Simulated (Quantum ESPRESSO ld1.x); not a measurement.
All-electron atom: Ca+ in [Ar] 3d0.5 4s0.5 (fractional occupations, a model configuration). All-electron calculation, non-relativistic Kohn-Sham, LDA (Slater exchange, VWN5 correlation), spin-polarised, spherical densities, point nucleus; open shells are filled with parallel spins first. Program: ld1.x of Quantum ESPRESSO 7.5.

Normalised radial functions P(r) = r R(r), r in bohr:

| r | 3d down |
|---|---|
| 0.009622 | 0.0000 |
| 0.01102 | 0.0000 |
| 0.01263 | 0.0001 |
| 0.01447 | 0.0001 |
| 0.01658 | 0.0001 |
| 0.01899 | 0.0002 |
| 0.02159 | 0.0003 |
| 0.02473 | 0.0004 |
| 0.02833 | 0.0006 |
| 0.03246 | 0.0009 |
| 0.03719 | 0.0013 |
| 0.04261 | 0.0019 |
| 0.04881 | 0.0027 |
| 0.05548 | 0.0038 |
| 0.06356 | 0.0055 |
| 0.07282 | 0.0078 |
| 0.08343 | 0.0110 |
| 0.09559 | 0.0155 |
| 0.1095 | 0.0216 |
| 0.1245 | 0.0292 |
| 0.1426 | 0.0399 |
| 0.1634 | 0.0539 |
| 0.1872 | 0.0719 |
| 0.2144 | 0.0947 |
| 0.2457 | 0.1230 |
| 0.2792 | 0.1552 |
| 0.3199 | 0.1956 |
| 0.3665 | 0.2425 |
| 0.4199 | 0.2952 |
| 0.4811 | 0.3524 |
| 0.5512 | 0.4122 |
| 0.6264 | 0.4685 |
| 0.7177 | 0.5253 |
| 0.8222 | 0.5754 |
| 0.942 | 0.6153 |
| 1.079 | 0.6421 |
| 1.236 | 0.6541 |
| 1.417 | 0.6508 |
| 1.61 | 0.6342 |
| 1.845 | 0.6031 |
| 2.113 | 0.5599 |
| 2.421 | 0.5067 |
| 2.774 | 0.4465 |
| 3.178 | 0.3823 |
| 3.612 | 0.3208 |
| 4.138 | 0.2565 |
| 4.741 | 0.1956 |
| 5.432 | 0.1408 |
| 6.223 | 0.0945 |
| 7.13 | 0.0584 |
| 8.103 | 0.0340 |
| 9.284 | 0.0172 |
| 10.64 | 0.0077 |
| 12.19 | 0.0030 |

3d down (empty): eigenvalue -6.835 eV, 0 radial nodes, <r> = 2.10 bohr, 90 % of the charge inside 3.75 bohr.

Run time: the run behind this took 0.65 s of wall time on one thread (processor not recorded).
